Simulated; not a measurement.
Consider the ligand exchange at the Si–O bond: `[SiH3]O[SiH2]Br` + `C=N` → `C=N[SiH2]Br` + `O[SiH3]`.

Program: an electronic-structure code. Geometries: PBE0-D4/def2-TZVP. ΔE: electronic, gas phase. CCSD(T)/CBS is the MP2 limit (def2-TZVPP, def2-QZVPP) plus CCSD(T) − MP2 in def2-TZVPP, frozen cores. This one scheme is used for every species. For Br outer-core shells are correlated without core-valence functions, which leaves a few kJ/mol of doubt a bond. Scalar relativity is left out up to krypton. Each species was taken in one conformer, which may not be the lowest.

| species | CCSD(T)/CBS(def2) energy (Eh) |
| --- | --- |
| `[SiH3]O[SiH2]Br` | -3229.78766 |
| `C=N` | -94.52360 |
| `C=N[SiH2]Br` | -2957.59030 |
| `O[SiH3]` | -366.69042 |

(1) Work out ΔE.

Largest T1 diagnostic among the species: 0.012.

## Answers

(1) ΔE = (-2957.59030) + (-366.69042) − (-3229.78766) − (-94.52360) = 0.03054 Eh = +19.2 kcal/mol.

From PBE to PBE0 (25 % exact exchange), in def2-TZVPP and without D4, ΔE moves by +1.0 kcal/mol. Leaving LDA and LC-ωPBE aside and taking each functional with its dispersion term where it has one, the values, not all of them listed here, spread over 4.1 kcal/mol, from revPBE-D4 to BHLYP-D4.

Wall times of runs on species here: PBE0-D4/def2-TZVP vibrational analysis (4 runs), 11 to 72 s each. They ran on 2 to 4 threads of AMD EPYC 7R13 or Arm Neoverse V2 (where recorded), plus one NVIDIA H100 GPU for one of the runs. Some shared hosts and GPUs; development build.
